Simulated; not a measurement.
Start from `C[S][In]([CH3])[F]` and change one atom or group to get `[CH3][In]([F])[SeH]`.

PBE0-D4/def2-TZVP geometries, multiplicity 1. Each molecule was computed in one conformer, which needn't be the lowest.

Elements past krypton have def2 core potentials. Scalar relativity is left out up to krypton. Spin–orbit coupling is left out; it splits and shifts lone-pair levels of the heavy atoms by tenths of an eV.

```csv
property,`C[S][In]([CH3])[F]`
size of the dipole moment (ωB97M-V/def2-TZVPP) / D,4.65
LUMO energy (PBE/def2-TZVPP) / eV,-1.97
HOMO energy (ωB97M-V/def2-TZVPP) / eV,-9.28
HOMO–LUMO gap (ωB97M-V/def2-TZVPP) / eV,9.66
HOMO–LUMO gap (B3LYP/def2-TZVPP) / eV,5.43
LUMO energy (B3LYP/def2-TZVPP) / eV,-1.43
```

Q: What does the change do to each property? (Best estimate.)

A: Computed: 
```
                                          property  `[CH3][In]([F])[SeH]`  shift
size of the dipole moment (ωB97M-V/def2-TZVPP) / D                   2.94  -1.71
                 LUMO energy (PBE/def2-TZVPP) / eV                  -2.14  -0.17
             HOMO energy (ωB97M-V/def2-TZVPP) / eV                  -9.47  -0.19
           HOMO–LUMO gap (ωB97M-V/def2-TZVPP) / eV                   9.79   0.13
             HOMO–LUMO gap (B3LYP/def2-TZVPP) / eV                   5.47   0.04
               LUMO energy (B3LYP/def2-TZVPP) / eV                  -1.62  -0.19
```

With PBE0 the HOMO falls by 0.23 eV and the LUMO falls by 0.18 eV, so the gap widens by about 0.05 eV. PBE moves the HOMO by -0.29 eV and ωB97M-V by -0.19 eV. Dipoles are sizes alone; their direction can turn.

Positive LUMOs are unbound, so they and the gaps depend on the basis.

B3LYP here is the variant with VWN-RPA as its local correlation; programs differ in this.

Wall times of runs on species here (8 to 11 atoms): PBE0-D4/def2-TZVPP single point (2 runs), 2 to 3.3 s each; B97M-V/def2-TZVPP single point (2 runs), 5 to 9 s each; wB97M-V/def2-TZVPP single point (2 runs), 7 to 12 s each; PBE0-D4/def2-TZVP relaxation (2 runs), 18 to 33 s each; PBE0-D4/def2-TZVP vibrational analysis (2 runs), 1.9 min each. They ran on 4 threads of Intel Xeon 6975P-C (where recorded). Some hosts were shared, so the times are rough. The program was a development build.
